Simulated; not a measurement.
`C[CH](C)[Zn][NH2]` + H–F → `C[CH](C)[Zn][F]` + NH₃  (ligand exchange at a Zn–N bond)

Calculated with an electronic-structure code (gas phase, PBE0-D4/def2-TZVP geometries, no zero-point term in ΔE). CBS: MP2 limit from def2 TZ/QZ plus the TZ coupled-cluster correction, frozen cores. This one scheme is used for every species. Scalar relativity is left out up to krypton. Each species was taken in one conformer, which may not be the lowest.

```tsv
species	MP2/def2-TZVPP energy (Eh)
`C[CH](C)[Zn][NH2]`	-1952.42178
H–F	-100.33585
`C[CH](C)[Zn][F]`	-1996.32594
NH₃	-56.45581
```

(1) Work out ΔE.

Largest T1 diagnostic among the species: 0.014.

Answers

(1) ΔE = (-1996.32594) + (-56.45581) − (-1952.42178) − (-100.33585) = -0.02412 Eh = -63.3 kJ/mol. CCSD(T)/CBS gives -71.6 kJ/mol.

The D4 term adds +3.9 kJ/mol with B3LYP and +2.2 kJ/mol with PBE0; it sums over pairs of atoms, weighted by their polarisabilities, and B3LYP, whose exchange is more repulsive, gets the larger term. In def2-TZVPP, CCSD(T) changes the Hartree–Fock value by +22.6 kJ/mol (the triples alone add +2.9 kJ/mol) and MP2 changes it by +27.8 kJ/mol.

B3LYP here is the variant with VWN-RPA as its local correlation; programs differ in this.

Wall-clock times of runs on species here (2 to 14 atoms): CCSD(T)/def2-TZVPP single point (2 runs), 0.25 to 1.6 s each on 2 threads; PBE0-D4/def2-TZVP vibrational analysis (4 runs), 1.2 s to 5.1 min each on 2 to 8 threads. They ran on AMD EPYC 7R13 or Arm Neoverse V1 (where recorded). Some hosts were shared, so the times are rough. The program was a development build.
